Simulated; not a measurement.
Mt I, configuration [Rn] 5f14 6d7 7s2 (a chosen configuration; the ground configuration is not known).

All-electron calculation, scalar-relativistic Kohn-Sham, LDA (Slater exchange, VWN5 correlation), spin-polarised, spherical densities, finite nucleus; open shells are filled with parallel spins first (spin-orbit coupling, left out, can overturn this in heavy ions); Fermi nuclear charge, rms radius 6.02 fm (estimated from 0.836 A^(1/3) + 0.57 fm). Program: a radial shooting solver on a logarithmic mesh with Libxc functionals.

Energy parts (eV):
total: -1185569.27
kinetic: 1532695.75
electron-nucleus: -3127690.85
Hartree: 426501.02
exchange-correlation: -17075.18

Orbitals (lengths in bohr, moments of r in powers of bohr; r(max) is where P^2 peaks):
orbital  occ.  eigenvalue (eV)    r(max)      <r>   <1/r>
1s up       1        -178342.2  0.005676  0.01034   174.3
1s down     1        -178342.2  0.005676  0.01034   174.3
2s up       1        -35817.76   0.03621  0.04338   41.18
2s down     1        -35817.68   0.03621  0.04338   41.18
2p up       3        -27449.10   0.03306  0.04307   30.21
2p down     3        -27449.03   0.03306  0.04307   30.21
3s up       1        -9520.324    0.1043   0.1129   14.78
3s down     1        -9520.285    0.1043   0.1129   14.78
3p up       3        -7278.020    0.1120   0.1217   11.80
3p down     3        -7277.980    0.1120   0.1217   11.80
3d up       5        -5832.312   0.09254   0.1120   10.68
3d down     5        -5832.251   0.09254   0.1120   10.68
4s up       1        -2670.287    0.2312   0.2411   6.476
4s down     1        -2670.216    0.2312   0.2411   6.476
4p up       3        -1943.681    0.2565   0.2685   5.343
4p down     3        -1943.612    0.2565   0.2685   5.343
4d up       5        -1393.497    0.2592   0.2772   4.791
4d down     5        -1393.418    0.2592   0.2772   4.791
4f up       7        -870.4433    0.2188   0.2640   4.439
4f down     7        -870.3689    0.2188   0.2640   4.439
5s up       1        -669.1413    0.4623   0.4783   3.060
5s down     1        -668.9888    0.4622   0.4783   3.060
5p up       3        -428.6285    0.5264   0.5507   2.525
5p down     3        -428.4827    0.5264   0.5507   2.525
5d up       5        -231.0846    0.5808   0.6252   2.146
5d down     5        -230.9203    0.5808   0.6250   2.147
6s up       1        -112.6622    0.9316   0.9999   1.357
6s down     1        -111.9777    0.9303   0.9972   1.361
6p up       3         -51.4044     1.134    1.261   1.039
6p down     3         -50.2278     1.131    1.256   1.044
5f up       7         -50.1958    0.6547   0.7769   1.678
5f down     7         -49.8558    0.6544   0.7744   1.682
7s up       1          -8.7859     2.258    2.656  0.4771
7s down     1          -7.7358     2.289    2.732  0.4634
6d up       5          -6.7241     1.537    1.967  0.6603
6d down     2          -5.3377     1.534    2.014  0.6510
7p up       0          -1.2972     3.523    4.538  0.2777
7p down     0          -0.9681     3.731    4.892  0.2578

The highest occupied level is 6d down at -5.338 eV. Summed over all electrons, <r^2> = 81.68 bohr^2, which gives a Langevin (diamagnetic) susceptibility term of -64.7 x 10^-6 cm^3/mol.

The run behind this needed 0.51 s on one thread (processor not recorded).
